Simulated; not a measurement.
Cost and result for the atomization energy of `B[SiH](C)CO` (14 atoms, 13 bonds).

Cartesian coordinates in Å:
```
B 0.475 -1.865 0.506
Si 0.565 0.142 0.370
C -0.858 0.866 1.367
C 0.400 0.683 -1.442
O -0.758 0.105 -2.040
H 0.098 -2.569 -0.391
H 0.767 -2.430 1.520
H 1.867 0.633 0.920
H -0.852 0.511 2.399
H -0.786 1.956 1.380
H -1.813 0.595 0.911
H 0.264 1.767 -1.501
H 1.307 0.456 -2.020
H -0.677 -0.851 -1.978
```

Total charge 0; spin multiplicity 1. The geometry is a stationary point of PBE0-D4/def2-TZVP. It is one conformer, not always the lowest. Program: an electronic-structure code. All runs use 4 threads of an AMD EPYC 9B14 on a shared host. Times are those of one run each, without the atoms' runs, and a repeat can differ threefold. Electronic energies, without spin–orbit coupling; frozen cores. CCSD(T)/CBS adds CCSD(T) − MP2 in def2-TZVPP to the MP2 limit, and its time is that of the two runs behind it. T1 = 0.011.

CCSD(T)/CBS is a level of theory with its own doubt, some kJ/mol a heavy atom from the limit and from the frozen cores, so smaller differences don't rank the functionals.

```json
{"level": "LDA (SPW92)/def2-TZVPP", "functions": "292", "wall time": "1.2 s"}
{"level": "BLYP-D4/def2-TZVPP", "functions": "292", "wall time": "2 s"}
{"level": "BHLYP-D4/def2-TZVPP", "functions": "292", "wall time": "2.5 s"}
{"level": "CAM-B3LYP-D4/def2-TZVPP", "functions": "292", "wall time": "2.9 s"}
{"level": "r2SCAN-D4/def2-TZVPP (with forces)", "functions": "292", "wall time": "3.6 s"}
{"level": "r2SCANh-D4/def2-TZVPP", "functions": "292", "wall time": "3.9 s"}
{"level": "B2PLYP/def2-TZVPP", "functions": "292", "wall time": "4.7 s"}
{"level": "PBE-QIDH/def2-TZVPP", "functions": "292", "wall time": "4.8 s"}
{"level": "CCSD(T)/def2-SVP", "functions": "119", "wall time": "5.5 s"}
{"level": "B97M-V/def2-TZVPP", "functions": "292", "wall time": "6.5 s"}
{"level": "MP2/def2-QZVPP", "functions": "568", "wall time": "21 s"}
{"level": "CCSD(T)/def2-TZVPP", "functions": "292", "wall time": "2.8 min"}
{"level": "CCSD(T)/CBS(def2)", "functions": "–", "wall time": "3.2 min"}
```

(1) What atomization energy does each give, and how far from CCSD(T)/CBS? (An estimate is asked.)

Results:

(1) Computed: 
| level | atomization (kJ/mol) | difference from CCSD(T)/CBS | per bond |
| --- | --- | --- | --- |
| LDA (SPW92)/def2-TZVPP | 5611.6 | 649.9 | 50.0 |
| BLYP-D4/def2-TZVPP | 4943.6 | -18.1 | -1.4 |
| BHLYP-D4/def2-TZVPP | 4864.2 | -97.5 | -7.5 |
| CAM-B3LYP-D4/def2-TZVPP | 4992.4 | 30.7 | 2.4 |
| r2SCAN-D4/def2-TZVPP (with forces) | 4980.9 | 19.2 | 1.5 |
| r2SCANh-D4/def2-TZVPP | 4958.3 | -3.4 | -0.3 |
| B2PLYP/def2-TZVPP | 4912.4 | -49.3 | -3.8 |
| PBE-QIDH/def2-TZVPP | 4934.5 | -27.2 | -2.1 |
| CCSD(T)/def2-SVP | 4702.7 | -259.0 | -19.9 |
| B97M-V/def2-TZVPP | 4978.6 | 16.9 | 1.3 |
| MP2/def2-QZVPP | 4954.3 | -7.4 | -0.6 |
| CCSD(T)/def2-TZVPP | 4845.7 | -116.0 | -8.9 |
| CCSD(T)/CBS(def2) | 4961.7 | 0.0 | 0.0 |

From r2SCAN to r2SCAN0 (25 % exact exchange), in def2-TZVPP and without D4, the atomization energy moves by −55.6 kJ/mol: exact exchange takes away binding that semilocal exchange gives to molecules. At CCSD(T), def2-SVP lies −259.1 kJ/mol from the extrapolated value and def2-TZVPP −116.0 kJ/mol: correlation converges slowly with the basis, and small sets miss more of it in the bonded molecule than in its fragments. In def2-TZVPP, CCSD(T) changes the Hartree–Fock value by +1126.6 kJ/mol (the triples alone add +56.7 kJ/mol) and MP2 changes it by +1166.8 kJ/mol; breaking electron pairs costs correlation energy, which Hartree–Fock lacks.
